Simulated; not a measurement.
Question: Valence configurations of neutral neptunium (all share [Rn]). Method: Dirac Kohn-Sham, PBE, spin-unpolarised, spherical densities, finite nucleus; open shells are shared between the two j in proportion to 2j + 1; Fermi nuclear charge, rms radius 5.7436 fm; computed with a radial shooting solver on a logarithmic mesh with Libxc functionals. Order these by energy: 5f2 6d3 7s2; 5f4 6d1 7s2; 5f2 6d1 7s2 7p2; 5f4 6d1 7p2; 5f3 6d1 7s2 7p1; 5f3 6d1 7p3; 5f4 6d2 7s1; 5f5 7s2; 5f5 6d0.5 7s1.5; 5f4 6d1.5 7s1.5.

Answer: From the lowest, in eV above it: 5f5 7s2 0.000; 5f4 6d1 7s2 0.818; 5f5 6d0.5 7s1.5 1.181; 5f4 6d1.5 7s1.5 1.844; 5f4 6d2 7s1 2.903; 5f3 6d1 7s2 7p1 6.116; 5f4 6d1 7p2 7.404; 5f2 6d3 7s2 9.384; 5f3 6d1 7p3 14.168; 5f2 6d1 7s2 7p2 16.579. NIST lists [Rn] 5f4 6d1 7s2 as the ground configuration; this level of theory puts 5f5 7s2 lower, by 0.818 eV. The energies are those of spherical spin-averaged densities, not of single terms.

Cost: 10 timed runs behind this needed 0.2 to 0.39 s of wall time each (median 0.21 s), on one thread (processor not recorded).
